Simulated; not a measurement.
Problem. Valence configurations of Mc I (all share [Rn]). All-electron calculation, Dirac Kohn-Sham, PBE, spin-unpolarised, spherical densities, finite nucleus; open shells fill j = l - 1/2 first; Fermi nuclear charge, rms radius 6.1 fm (estimated from 0.836 A^(1/3) + 0.57 fm). Program: a radial shooting solver on a logarithmic mesh with Libxc functionals. Order these by energy: 5f13.5 6d10 7s2 7p3.5; 5f13 6d10 7s1 7p5; 5f14 6d10 7s2 7p3; 5f14 6d10 7s1 7p4; 5f14 6d10 7p5; 5f12 6d10 7s2 7p5; 5f14 6d9 7s2 7p4; 5f14 6d8 7s2 7p5; 5f14 6d8.5 7s2 7p4.5; 5f13 6d10 7s2 7p4.

Solution. From the lowest, in eV above it: 5f14 6d10 7s2 7p3 0.000; 5f14 6d10 7s1 7p4 14.637; 5f14 6d9 7s2 7p4 16.386; 5f14 6d8.5 7s2 7p4.5 25.545; 5f14 6d10 7p5 30.190; 5f14 6d8 7s2 7p5 35.332; 5f13.5 6d10 7s2 7p3.5 52.410; 5f13 6d10 7s2 7p4 107.60; 5f13 6d10 7s1 7p5 124.05; 5f12 6d10 7s2 7p5 226.40. A standard periodic table (an extrapolation for this element) lists [Rn] 5f14 6d10 7s2 7p3 as the ground configuration; this level of theory agrees among the configurations tried. The energies are those of spherical spin-averaged densities, not of single terms.

Run times: 10 timed runs behind this took 0.21 to 0.22 s of wall time each (median 0.21 s), on one thread (processor not recorded).
